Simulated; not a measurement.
Reaction (formal exchange of groups at a Te–Si bond): `C[Si](O)(F)[TeH]` + `[CH3][ZnH]` → `[CH3][Zn][TeH]` + `C[SiH](O)F`

Calculated with an electronic-structure code (gas phase, PBE0-D4/def2-TZVP geometries, no zero-point term in ΔE). CBS: MP2 limit from def2 TZ/QZ plus the TZ coupled-cluster correction, frozen cores. DFT in def2-TZVPP. B3LYP here is the variant with VWN-RPA as its local correlation; programs differ in this. Elements past krypton have def2 core potentials. For Te outer-core shells are correlated without core-valence functions, which leaves a few kJ/mol of doubt a bond. Scalar relativity is left out up to krypton. One conformer a species, not always the lowest.

`C[Si](O)(F)[TeH]`:

Cartesian coordinates in Å:
```
C -0.550 -0.555 -1.241
Si 0.201 -0.116 0.383
O 1.715 -0.725 0.405
F -0.685 -0.758 1.549
Te 0.333 2.331 0.883
H 0.021 -0.106 -2.056
H -1.577 -0.191 -1.299
H -0.553 -1.641 -1.371
H 2.264 -0.528 1.167
H -1.168 2.289 1.581
```

`[CH3][ZnH]`:

Cartesian coordinates in Å:
```
C -0.037 0.508 0.492
Zn 0.064 -0.885 -0.857
H 0.453 0.195 1.418
H 0.451 1.424 0.148
H -1.076 0.751 0.728
H 0.145 -1.993 -1.929
```

`[CH3][Zn][TeH]`:

Cartesian coordinates in Å:
```
C 0.225 -0.141 -1.371
Zn 0.199 -0.105 0.572
Te 0.170 -0.061 3.064
H 0.181 -1.169 -1.736
H -0.634 0.404 -1.769
H 1.136 0.326 -1.751
H -1.277 0.747 2.991
```

`C[SiH](O)F`:

```xyz
9

C    -1.101   -0.181   -0.300
Si    0.512    0.452    0.351
O     1.650   -0.712    0.488
F     1.018    1.586   -0.661
H    -1.831    0.630   -0.370
H    -1.508   -0.950    0.361
H    -0.986   -0.613   -1.297
H     0.413    1.063    1.692
H     1.833   -1.275   -0.265
```

| level | ΔE (kJ/mol) |
| --- | --- |
| PBE-D4 | -53.6 |
| r2SCAN-D4 | -59.8 |
| ωB97M-V | -62.1 |
| B3LYP | -71.6 |

Question: What does CCSD(T)/CBS give? (An estimate is asked.)

Answer: Computed: -70.8 kJ/mol. The listed levels differ from it by 17.2, 11.0, 8.7, -0.8 kJ/mol.

Largest T1 diagnostic among the species: 0.014.

The D4 term adds +9.8 kJ/mol with B3LYP and +5.2 kJ/mol with PBE0; it sums over pairs of atoms, weighted by their polarisabilities, and B3LYP, whose exchange is more repulsive, gets the larger term. From PBE to PBE0 (25 % exact exchange), in def2-TZVPP and without D4, ΔE moves by −6.4 kJ/mol.

CCSD(T)/CBS has its own doubt, a few kJ/mol and more with outer-core shells, so smaller differences from it don't rank the levels.

Wall times of runs on species here (6 to 10 atoms): PBE-D4/def2-TZVPP single point (4 runs), 0.9 to 2.5 s each; PBE0-D4/def2-TZVPP single point (4 runs), 1 to 2.5 s each; B97M-V/def2-TZVPP single point (3 runs), 3.1 to 6.5 s each; wB97M-V/def2-TZVPP single point (4 runs), 3.4 to 9 s each; PBE0-D4/def2-TZVP vibrational analysis (3 runs), 20 s to 1.8 min each; CCSD(T)/def2-TZVPP single point (2 runs), 54 s to 3.1 min each. They ran on 2 to 4 threads of AMD EPYC 9R14 or Arm Neoverse V2 (where recorded). Some hosts were shared, so the times are rough. The program was a development build.
